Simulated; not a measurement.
Reactions of `OBCBr`.

Computed with an electronic-structure code on PBE0-D4/def2-TZVP structures; ΔE is electronic, products minus reactants. CBS: MP2 limit from def2 TZ/QZ plus the TZ coupled-cluster correction, frozen cores. This one scheme is used for every species. No spin–orbit coupling; open shells (•) take unrestricted orbitals. For Br, Ga outer-core shells are correlated without core-valence functions, which leaves a few kJ/mol of doubt a bond. Scalar relativity is left out up to krypton. Each species was taken in one conformer, which may not be the lowest. Close contacts that the SMILES don't draw, and that count in the energies: Ga···O 2.21 Å in `OB[NH][GaH2]`; Br···B 2.29 Å in `[SiH3]BCBr`.

Task: Order these by ΔE at CCSD(T)/CBS, lowest first. (Best estimate.)
A. `OBCBr` + `[SiH3]N[SiH3]` → `OBN([SiH3])[SiH3]` + `CBr`
B. `OBCBr` + `[NH2][GaH2]` → `OB[NH][GaH2]` + `CBr`
C. `OBCBr` + `C#CO` → `OBC#CO` + `CBr`
D. `OBCBr` + SiH₄ → `[SiH3]BCBr` + H₂O
E. `OBCBr` + `OCO` → `OBOCO` + `CBr`
F. `OBCBr` + CH₃OH → `COBO` + `CBr`
G. `OBCBr` + CH₄ → `CCBO` + HBr
H. `OBCBr` → `[BH]O`• + `[CH2]Br`•

Result: F (-130.0 kJ/mol), E (-117.3 kJ/mol), A (-102.8 kJ/mol), B (-89.2 kJ/mol), C (-50.5 kJ/mol), G (+6.4 kJ/mol), D (+141.9 kJ/mol), H (+449.2 kJ/mol).

Largest T1 diagnostic: 0.016, for `[BH]O`•.

Wall times of runs on species here (2 to 13 atoms): PBE0-D4/def2-TZVP relaxation (20 runs), 0.8 to 63 s each; PBE0-D4/def2-TZVP vibrational analysis (17 runs), 0.8 s to 4 min each. They ran on 2 to 4 threads of various AMD EPYC, Arm Neoverse and Intel Xeon processors (where recorded). Some hosts were shared with other jobs. The program was a development build.
